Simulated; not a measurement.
Results of a calculation; reference values are marked as such.
V XIV, 10 electrons, occupied as [He] 2s1.75 2p6 3d0.25 (fractional occupations, a model configuration). Level of theory: non-relativistic Kohn-Sham, PBE, spin-polarised, spherical densities, point nucleus; open shells are filled with parallel spins first (a radial shooting solver on a logarithmic mesh with Libxc functionals).

Normalised radial functions P(r) = r R(r), r in bohr:

```
   r/bohr * 1s up, o 2s up (the largest magnitude, 3.47, reaches the edge; | marks zero, & curves that meet)
 0.003821                             | o   *
 0.005348                             | o     *
 0.007483                             |  o       *
  0.01047                             |   o         *
  0.01465                             |    o            *
   0.0205                             |     o               *
  0.02869                             |      o                 *
  0.04015                             |      o                   *
  0.05618                             |     o                   *
  0.07799                             | o                   *
   0.1091                          o  |               *
   0.1527                   o         |       *
   0.2137               o             |  *
   0.2991               o             |*
   0.4185                   o         *
   0.5856                         o   *
   0.8195                            o*
    1.147                             &
    1.605                             &
    2.245                             &
```

1s up: eigenvalue -5716.1 eV, 0 radial nodes, <r> = 0.0670 bohr, 90 % of the charge inside 0.119 bohr. 2s up: eigenvalue -955.17 eV, 1 radial node at r = 0.0908 bohr, <r> = 0.305 bohr, 90 % of the charge inside 0.472 bohr.

The calculation behind this took 0.13 s of wall time on one thread (processor not recorded).
